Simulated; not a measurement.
Program: an electronic-structure code. Geometries: PBE0-D4/def2-TZVP. ΔE: electronic, gas phase. CCSD(T)/CBS adds triple-zeta CCSD(T) − MP2 to the extrapolated MP2 energy (def2 sets, frozen cores). This one scheme is used for every species. Functionals use def2-TZVPP. Elements past krypton have def2 core potentials. For Sn outer-core shells are correlated without core-valence functions, which leaves a few kJ/mol of doubt a bond. One conformer a species, not always the lowest.

Consider the cleavage of the B–Sn bond: `O[BH][SnH2][F]` + CH₃OH → `COBO` + `[F][SnH3]`.

```csv
species,BHLYP energy (Eh)
`O[BH][SnH2][F]`,-416.60784
CH₃OH,-115.70722
`COBO`,-216.48504
`[F][SnH3]`,-315.88708
```

Problem. Work out ΔE.

Solution. ΔE = (-216.48504) + (-315.88708) − (-416.60784) − (-115.70722) = -0.05706 Eh = -149.8 kJ/mol. CCSD(T)/CBS gives -130.5 kJ/mol.

Largest T1 diagnostic among the species: 0.015.

From r2SCAN to r2SCAN0 (25 % exact exchange), in def2-TZVPP and without D4, ΔE moves by −4.5 kJ/mol. In def2-TZVPP, CCSD(T) changes the Hartree–Fock value by +29.7 kJ/mol (the triples alone add +3.6 kJ/mol) and MP2 changes it by +30.0 kJ/mol.

Wall times of runs on species here (5 to 9 atoms): PBE0-D4/def2-TZVPP single point (4 runs), 0.85 to 3 s each; PBE0-D4/def2-TZVP vibrational analysis (4 runs), 22 s to 1.9 min each. They ran on 2 threads of AMD EPYC 7B13 (where recorded). Some hosts were shared, and the program was a development build.
